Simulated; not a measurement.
Program: an electronic-structure code.

Input file:

```yaml
crystal:
  periodic: [false, false, false]
  atoms:
    - { symbol: B, position_ang: [-1.0245, -0.7294, 0.0488] }
    - { symbol: "N", position_ang: [0.5595, -0.8114, -0.8024] }
    - { symbol: F, position_ang: [-1.9692, -0.3055, -0.7929] }
    - { symbol: F, position_ang: [-1.2575, -1.8562, 0.7111] }
    - { symbol: H, position_ang: [0.2044, 1.2086, 0.6621] }
    - { symbol: O, position_ang: [-0.7556, 0.558, 1.1959] }
    - { symbol: H, position_ang: [1.0708, 0.4061, -0.5752] }
    - { symbol: O, position_ang: [1.2335, 1.5406, -0.0123] }
    - { symbol: H, position_ang: [1.1152, -1.5431, -0.3841] }
    - { symbol: H, position_ang: [0.3957, -1.0037, -1.7791] }
    - { symbol: H, position_ang: [-1.5453, 1.0963, 1.1376] }
    - { symbol: H, position_ang: [1.9729, 1.4396, 0.5903] }
magnetization:
  spin_polarized: true
basis:
  gaussian: { orbitals: "6-31G" }
hamiltonian:
  xc: b3lyp
md:
  timestep: 0.5
  n_steps: 25
  ensemble: npt_langevin
  temperature: 100.0
  initial_velocities: maxwell_boltzmann
  seed: 306911
  pressure: 1.0
```

Command:

```bash
$ dft run input.yaml --threads 1 --pin off --max-ram 2048MiB --backend cpu --events-out ev --progress --plain --runs-dir out
```

Problem. What does the program answer?

Solution. The program refused the input.

```
Error: invalid value for `basis.gaussian`: such a run doesn't read md.pressure; remove what it names
```

The B3LYP/6-31G dynamics run behind this (12 atoms in its input) lasted 0.02 s of wall time on one thread of Intel Xeon 6975P-C (Granite Rapids). The host was shared with other jobs. The program was a development build.
